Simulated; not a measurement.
Program: an electronic-structure code. Geometries: PBE0-D4/def2-TZVP. ΔE: electronic, gas phase. CCSD(T)/CBS is the MP2 limit (def2-TZVPP, def2-QZVPP) plus CCSD(T) − MP2 in def2-TZVPP, frozen cores. DFT in def2-TZVPP. B3LYP here is the variant with VWN-RPA as its local correlation; programs differ in this. One conformer a species, not always the lowest.

Consider the substitution at a C–Si bond: `C[SiH2][Al]([CH3])[Cl]` + `OC(S)S` → `CSC(O)S` + `[CH3][Al]([SiH3])[Cl]`.

| level | ΔE (kcal/mol) | difference from CCSD(T)/CBS |
| --- | --- | --- |
| PBE-D4 | 9.3 | 0.0 |
| PBE0-D4 | 9.4 | 0.1 |
| B3LYP-D4 | 9.1 | -0.2 |
| ωB97X-V | 8.9 | -0.4 |
| ωB97M-V | 9.5 | 0.2 |
| PBE | 9.6 | 0.3 |
| PBE0 | 9.7 | 0.4 |
| B3LYP | 9.7 | 0.4 |
| HF/def2-TZVPP | 9.1 | -0.2 |
| SCS-MP2/def2-TZVPP | 9.1 | -0.2 |
| CCSD(T)/def2-TZVPP | 9.5 | 0.2 |
| HF/def2-QZVPP | 9.1 | -0.2 |
| MP2/def2-QZVPP | 9.3 | 0.0 |
| HF/CBS(def2) | 9.1 | -0.2 |
| MP2/CBS(def2) | 9.2 | -0.1 |
| CCSD/CBS(def2) | 9.5 | 0.2 |
| CCSD(T)/CBS | 9.3 | 0 |

Largest T1 diagnostic among the species: 0.012.

CCSD(T)/CBS has its own doubt, a few kJ/mol and more with outer-core shells, so smaller differences from it don't rank the levels.

Wall times of runs on species here (8 to 13 atoms): PBE-D4/def2-TZVPP single point (4 runs), 1.6 to 4.5 s each on 2 to 4 threads; PBE0-D4/def2-TZVP vibrational analysis (2 runs), 76 to 97 s each on 2 threads. They ran on various AMD EPYC, Arm Neoverse and Intel Xeon processors (where recorded). Some hosts were shared, and the program was a development build.
